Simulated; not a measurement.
Results of a calculation; reference values are marked as such.
Task: Neutral rutherfordium, configuration [Rn] 5f14 6d2 7s2. Code: a radial shooting solver on a logarithmic mesh with Libxc functionals. Model: scalar-relativistic Kohn-Sham, PBE, spin-polarised, spherical densities, point nucleus; open shells are filled with parallel spins first (spin-orbit coupling, left out, can overturn this in heavy ions). Some entries of the table are withheld. Estimate them.

orbital,occ.,eigenvalue (eV),<r> (bohr)
1s down,1,-158316.8,0.01119
1s up,1,-158316.8,0.01119
2s up,1,-31110.07,0.04696
2s down,1,-31110.04,0.04696
2p up,3,-24408.28,0.04577
2p down,3,-24408.26,0.04577
3s up,1,-8149.784,0.1218
3s down,1,-8149.782,0.1218
3p up,3,-6342.060,0.1295
3p down,3,-6342.058,0.1295
3d up,5,-5088.289,0.1187
3d down,5,-5088.278,0.1187
4s up,1,-2221.048,0.2609
4s down,1,-2221.033,0.2609
4p up,3,-1635.159,0.2876
4p down,3,-1635.145,0.2876
4d up,5,-1157.246,0.2969
4d down,5,-1157.229,0.2969
4f up,7,-686.6382,0.2851
4f down,7,-686.6233,0.2851
5s up,1,-526.0389,0.5242
5s down,1,-526.0016,0.5242
5p up,3,-336.2293,0.5998
5p down,3,-336.2022,0.5998
5d up,5,-169.2817,0.6882
5d down,5,-169.2580,0.6881
6s up,1,-77.6350,1.140
6s down,1,-77.3551,1.137
6p up,3,-33.5458,1.465
6p down,3,-32.9100,1.456
5f up,7,-17.3834,0.9447
5f down,7,-17.2222,0.9394
7s up,1,-6.2277,(1)
7s down,1,-5.2734,(2)
6d up,2,-2.4841,(3)
6d down,0,-1.5239,(4)

Result: 
(1) 7s up <r> (bohr): 3.241
(2) 7s down <r> (bohr): 3.321
(3) 6d up <r> (bohr): 2.804
(4) 6d down <r> (bohr): 2.942

The run behind this took 3.5 s (wall time) on one thread (processor not recorded).
